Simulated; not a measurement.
Q: These are the eigenvalues of the occupied orbitals of an atom or ion with whole-number occupations (eV). Method: Dirac Kohn-Sham, PBEsol, spin-unpolarised, spherical densities, finite nucleus; Fermi nuclear charge, rms radius of each element as measured or else 0.836 A^(1/3) + 0.57 fm; computed with a radial shooting solver on a logarithmic mesh with Libxc functionals.

orbital  eigenvalue
1s1/2     -205827.8
2s1/2     -42384.46
2p1/2     -41445.70
2p3/2     -28804.18
3s1/2     -11429.98
3p1/2     -10939.96
3p3/2     -7869.268
3d3/2     -7071.655
3d5/2     -6565.900
4s1/2     -3310.452
4p1/2     -3063.435
4p3/2     -2180.719
4d3/2     -1790.431
4d5/2     -1652.316
4f5/2     -1141.086
4f7/2     -1100.085
5s1/2     -883.6173
5p1/2     -770.4914
5p3/2     -512.4374
5d3/2     -346.1715
5d5/2     -310.3796
6s1/2     -172.4394
6p1/2     -129.8260
5f5/2     -112.4931
5f7/2     -104.5525
6p3/2      -72.3092
6d3/2      -22.5333
6d5/2      -17.6345
7s1/2      -16.7237
7p1/2       -7.3950
7p3/2       -2.5551

Which element is it, and in what charge state? The configuration may be excited. Open shells, if any, fill j = l - 1/2 first.

A: Z = 115, moscovium, charge 0: Mc in [Rn] 5f14 6d10 7s2 7p3. The list shows which subshells hold electrons but not how many an open one holds; the 1s level, -7564 hartree, gives Z - s = 123.0 by -(Z - s)^2/2, which with screening and relativity narrows Z to a few neighbours, and the depths of the outer levels then fix element, charge and occupations together.

Timing: the calculation behind this took 0.26 s on one thread (processor not recorded).
